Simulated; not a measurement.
All-electron atom: Nb28+ in [Ne] 3s1.75 3p1 4p0.25 (fractional occupations, a model configuration).

Method: Dirac Kohn-Sham, PBEsol, spin-unpolarised, spherical densities, finite nucleus; open shells fill j = l - 1/2 first; Fermi nuclear charge, rms radius 4.324 fm; computed with a radial shooting solver on a logarithmic mesh with Libxc functionals.

Energy parts (Ry):
total: -6492.02552
kinetic: 6756.47487
electron-nucleus: -14115.47855
Hartree: 1011.48301
exchange-correlation: -144.50486

Orbitals (lengths in bohr, moments of r in powers of bohr; <r^-3> diverges for s and p1/2):
| orbital | occ. | eigenvalue (Ry) | <r> | <r^-3> |
|---|---|---|---|---|
| 1s1/2 | 2 | -1486.282 | 0.03609 | - |
| 2s1/2 | 2 | -293.4806 | 0.1553 | - |
| 2p1/2 | 2 | -278.8559 | 0.1323 | - |
| 2p3/2 | 4 | -271.5948 | 0.1365 | 2278 |
| 3s1/2 | 1.75 | -113.4426 | 0.3818 | - |
| 3p1/2 | 1 | -108.4199 | 0.3659 | - |
| 3p3/2 | 0 | -106.6725 | 0.3724 | 556.0 |
| 4p1/2 | 0.25 | -57.35308 | 0.7091 | - |
| 4p3/2 | 0 | -56.68284 | 0.7178 | 214.1 |

The highest occupied level is 4p1/2 at -780.33 eV. The configuration is held as typed, so some empty levels lie below it. The density falls to 0.001 e/bohr^3 at r = 1.30 bohr. Summed over all electrons, <r^2> = 0.7808 bohr^2, which gives a Langevin (diamagnetic) susceptibility term of -0.618 x 10^-6 cm^3/mol. The electron density at the nucleus is 8.276e+04 e/bohr^3.

Timing: the calculation behind this took 0.05 s (wall time) on one thread (processor not recorded).
